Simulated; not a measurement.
Species: the seaborgium ion Sg4+. Configuration: [Xe] 4f14 5d10 5f14 6s1.5 6p6 6d2.5 (fractional occupations, a model configuration). All-electron calculation, Dirac Kohn-Sham, B86b exchange with PBE correlation, spin-unpolarised, spherical densities, point nucleus; open shells fill j = l - 1/2 first. Program: a radial shooting solver on a logarithmic mesh with Libxc functionals.

Unscreened Slater integrals over Kohn-Sham orbitals (hartree). Large and small components are both included. Empty in this configuration: 6d5/2.

F0(6d3/2,6d3/2): 0.49474
F2(6d3/2,6d3/2): 0.26806
F0(6d3/2,5f7/2): 0.60708
F2(6d3/2,5f7/2): 0.19696
G3(6d3/2,5f7/2): 0.072452
G5(6d3/2,5f7/2): 0.056650
F0(6d3/2,5f5/2): 0.60921
F2(6d3/2,5f5/2): 0.19240
G1(6d3/2,5f5/2): 0.080527
G3(6d3/2,5f5/2): 0.067744
F0(6d3/2,6p3/2): 0.55113
F2(6d3/2,6p3/2): 0.28428
G1(6d3/2,6p3/2): 0.33993
G3(6d3/2,6p3/2): 0.21390
F0(6d3/2,6d5/2): 0.48287
F2(6d3/2,6d5/2): 0.26127
G2(6d3/2,6d5/2): 0.26031
G4(6d3/2,6d5/2): 0.17571
F0(5f7/2,5f7/2): 1.0441
F2(5f7/2,5f7/2): 0.52629
F4(5f7/2,5f7/2): 0.34765
F6(5f7/2,5f7/2): 0.25695
F0(5f7/2,5f5/2): 1.0574
F2(5f7/2,5f5/2): 0.53288
F4(5f7/2,5f5/2): 0.35211
G2(5f7/2,5f5/2): 0.53162
G4(5f7/2,5f5/2): 0.35142
G6(5f7/2,5f5/2): 0.25983
F0(5f7/2,6p3/2): 0.74894
F2(5f7/2,6p3/2): 0.30356
G2(5f7/2,6p3/2): 0.15833
G4(5f7/2,6p3/2): 0.12328
F0(5f7/2,6d5/2): 0.58237
F2(5f7/2,6d5/2): 0.17959
F4(5f7/2,6d5/2): 0.091242
G1(5f7/2,6d5/2): 0.072511
G3(5f7/2,6d5/2): 0.061698
G5(5f7/2,6d5/2): 0.048706
F0(5f5/2,5f5/2): 1.0711
F2(5f5/2,5f5/2): 0.54021
F4(5f5/2,5f5/2): 0.35722
F0(5f5/2,6p3/2): 0.75303
F2(5f5/2,6p3/2): 0.29894
G2(5f5/2,6p3/2): 0.14899
G4(5f5/2,6p3/2): 0.11714
F0(5f5/2,6d5/2): 0.58425
F2(5f5/2,6d5/2): 0.17524
F4(5f5/2,6d5/2): 0.087788
G1(5f5/2,6d5/2): 0.066273
G3(5f5/2,6d5/2): 0.057586
G5(5f5/2,6d5/2): 0.045772
F0(6p3/2,6p3/2): 0.64088
F2(6p3/2,6p3/2): 0.35262
F0(6p3/2,6d5/2): 0.53349
F2(6p3/2,6d5/2): 0.26845
G1(6p3/2,6d5/2): 0.30802
G3(6p3/2,6d5/2): 0.19437
F0(6d5/2,6d5/2): 0.47206
F2(6d5/2,6d5/2): 0.25623
F4(6d5/2,6d5/2): 0.17292

The calculation behind this took 0.18 s of wall time on one thread (processor not recorded).
